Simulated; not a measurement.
Neutral roentgenium, 111 electrons, occupied as [Rn] 5f14 6d9 7s1 7p1 (a chosen configuration; the ground configuration is not known).

Calculated with a radial shooting solver on a logarithmic mesh with Libxc functionals: scalar-relativistic Kohn-Sham, PBE, spin-polarised, spherical densities, finite nucleus; open shells are filled with parallel spins first (spin-orbit coupling, left out, can overturn this in heavy ions); Fermi nuclear charge, rms radius 6.05 fm (estimated from 0.836 A^(1/3) + 0.57 fm).

Energy parts (eV):
part                       energy
total                 -1245762.80
kinetic                1635537.66
electron-nucleus      -3308135.87
Hartree                 445087.38
exchange-correlation    -18251.98

Orbitals (lengths in bohr, moments of r in powers of bohr; <r^-3> diverges for s and p1/2):
orbital  occ.  eigenvalue (eV)      <r^4>       <r>  <r^-3>   <1/r>
1s up       1        -187484.4  6.596e-08  0.009982       -   182.7
1s down     1        -187484.3  6.596e-08  0.009982       -   182.7
2s up       1        -37991.24  8.079e-06   0.04190       -   43.15
2s down     1        -37991.20  8.079e-06   0.04190       -   43.15
2p up       3        -28736.48  9.642e-06   0.04205  111200   30.99
2p down     3        -28736.44  9.642e-06   0.04205  111200   30.99
3s up       1        -10151.97  0.0002874    0.1093       -   15.41
3s down     1        -10151.94  0.0002874    0.1093       -   15.41
3p up       3        -7679.480  0.0004212    0.1187   29140   12.12
3p down     3        -7679.457  0.0004212    0.1187   29140   12.12
3d up       5        -6147.277  0.0003394    0.1095    2592   10.92
3d down     5        -6147.244  0.0003394    0.1095    2592   10.92
4s up       1        -2880.230   0.005375    0.2332       -   6.739
4s down     1        -2880.189   0.005374    0.2332       -   6.739
4p up       3        -2079.912   0.008655    0.2612    8422   5.502
4p down     3        -2079.872   0.008655    0.2612    8422   5.502
4d up       5        -1496.767    0.01054    0.2697   705.6   4.924
4d down     5        -1496.721    0.01054    0.2697   705.6   4.924
4f up       7        -951.1684   0.009657    0.2564   165.5   4.566
4f down     7        -951.1239   0.009656    0.2564   165.5   4.566
5s up       1        -736.8878    0.07851    0.4614       -   3.186
5s down     1        -736.7998    0.07851    0.4614       -   3.186
5p up       3        -471.5708     0.1429    0.5331    2383   2.612
5p down     3        -471.4891     0.1429    0.5331    2383   2.612
5d up       5        -260.4833     0.2479    0.6027   175.5   2.227
5d down     5        -260.3933     0.2477    0.6026   175.5   2.227
5f up       7         -67.2675     0.6554    0.7300   29.26   1.779
5f down     7         -67.1157     0.6499    0.7292   29.31   1.780
6s up       1        -130.0166      1.426    0.9508       -   1.436
6s down     1        -129.7286      1.417    0.9497       -   1.437
6p up       3         -60.2840      3.772     1.197   457.7   1.097
6p down     3         -59.7309      3.707     1.193   461.5   1.101
6d up       5         -10.0666      25.55     1.794   17.72  0.7225
6d down     4          -8.9774      24.75     1.776   18.29  0.7309
7s up       1         -11.3029      73.72     2.466       -  0.5150
7s down     0          -9.8823      76.34     2.476       -  0.5145
7p up       1          -2.3899      767.6     4.183   25.71  0.3012

The highest occupied level is 7p up at -2.390 eV. The configuration is held as typed, so some empty levels lie below it. The electron density at the nucleus is 3.697e+07 e/bohr^3 (large components only).

Time and hardware: the run behind this took 0.42 s on one thread (processor not recorded).
